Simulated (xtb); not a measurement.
H₆AlO₂Si₂ (SMILES [SiH3][O][Al+][O][SiH3]), charge +1, singlet, at a GFN2-xTB geometry (such geometries of metal compounds can be far from the true shape).

The xtb input:
```
$ xtb mol.xyz --gfn 2 --chrg 1 --alpb thf --json

# file mol.xyz
11

Al     0.00000000    -0.00000000    -0.00000000
O     -1.35076414     0.16845009     0.86244077
Si    -2.81839043     0.35147375     1.79949611
H     -2.60943543    -0.64800399     2.84364877
H     -3.83169504     0.04015784     0.79492213
H     -2.71613638     1.74982381     2.20819395
O      1.35076414    -0.16845009    -0.86244077
Si     2.81839043    -0.35147375    -1.79949611
H      2.37190485    -1.27348421    -2.84037077
H      3.72579932    -0.89679443    -0.79346074
H      3.05956268     1.02830098    -2.21293335
```

What does this run give for the partial charges in atom order, HOMO-LUMO gap, total energy?


```yaml
partial_charges_in_atom_order: Al1 0.58, O2 -0.37, Si3 0.55, H4 0.01, H5 0.01, H6 0.01, O7 -0.37, Si8 0.55, H9 0.01, H10 0.01, H11 0.01
HOMO-LUMO gap: 1.27 eV
total_energy: -15.546663 Ha
```
